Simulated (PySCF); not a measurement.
Isomers of C2H8GeOSi2, mass 177.933 u with the commonest isotopes. Computed with PBE0-D3(BJ)/def2-SVP geometry optimisation, gas phase in PySCF 2.14.0. One conformer each, none proved a minimum here; rigid rotors.

Problem. Order these by radius of gyration √(Σ m r²/M), largest first.
A. `[CH:1]#[C:2][GeH2:3][O:4][SiH2:5][SiH3:6]` with C2–Ge3–O4–Si5 53°, Ge3–O4–Si5–Si6 -52°
B. `[O:1]=[CH:2][Si@@H:3]1[CH2:4][SiH2:5][GeH2:6]1` with O1–C2–Si3–C4 19°, C2–Si3–C4–Si5 -83°, Si3–C4–Si5–Ge6 -21°, C4–Si5–Ge6–Si3 17°, C2–Si3–Ge6–Si5 89°
C. `[SiH3:1][O:2][SiH2:3][C:4]#[C:5][GeH3:6]` with Si1–O2–Si3–C4 24°
D. `[SiH3:1][C:2]#[C:3][SiH2:4][O:5][GeH3:6]` with C3–Si4–O5–Ge6 -12°

Solution. C (2.728 Å), D (2.440 Å), A (2.037 Å), B (1.805 Å).

Problem. Order these by rotational constant A, largest first.
A. `[SiH3:1][O:2][SiH2:3][C:4]#[C:5][GeH3:6]` with Si1–O2–Si3–C4 24°
B. `[O:1]=[CH:2][Si@@H:3]1[CH2:4][SiH2:5][GeH2:6]1` with O1–C2–Si3–C4 19°, C2–Si3–C4–Si5 -83°, Si3–C4–Si5–Ge6 -21°, C4–Si5–Ge6–Si3 17°, C2–Si3–Ge6–Si5 89°
C. `[SiH3:1][C:2]#[C:3][SiH2:4][O:5][GeH3:6]` with C3–Si4–O5–Ge6 -12°

Solution. A (2971 MHz), C (2111 MHz), B (1953 MHz).

Problem. Order these by rotational constant B, smallest first.
A. `[CH:1]#[C:2][GeH2:3][O:4][SiH2:5][SiH3:6]` with C2–Ge3–O4–Si5 53°, Ge3–O4–Si5–Si6 -52°
B. `[SiH3:1][O:2][SiH2:3][C:4]#[C:5][GeH3:6]` with Si1–O2–Si3–C4 24°
C. `[O:1]=[CH:2][Si@@H:3]1[CH2:4][SiH2:5][GeH2:6]1` with O1–C2–Si3–C4 19°, C2–Si3–C4–Si5 -83°, Si3–C4–Si5–Ge6 -21°, C4–Si5–Ge6–Si3 17°, C2–Si3–Ge6–Si5 89°
D. `[SiH3:1][C:2]#[C:3][SiH2:4][O:5][GeH3:6]` with C3–Si4–O5–Ge6 -12°

Solution. B (434.4 MHz), D (609.5 MHz), A (1017 MHz), C (1237 MHz).

```tsv
SMILES	point group	Ia (u·Å²)	Ib (u·Å²)	Ic (u·Å²)	κ	μa (D)	μb (D)	μc (D)
O=C[Si@@H]1C[SiH2][GeH2]1	C1	258.81	408.64	492.41	-0.55	0.59	0.58	1.71
C#[C][GeH2][O][SiH2][SiH3]	C1	254.11	496.75	726.04	-0.50	0.98	1.01	0.44
[SiH3]O[SiH2]C#[C][GeH3]	C1	170.11	1163.41	1314.21	-0.96	1.11	0.52	0.13
[SiH3]C#C[SiH2][O][GeH3]	–	239.46	829.14	1049.70	-0.84	0.28	1.38	0.13
```

Cost: 4 timed runs behind this (PBE0-D3(BJ)/def2-SVP geometry optimisation; inputs of 14 atoms) needed 87 s to 3.1 min of wall time each, on one thread of Arm Neoverse V2 (where recorded). Some hosts were shared with other jobs, which can slow a run.
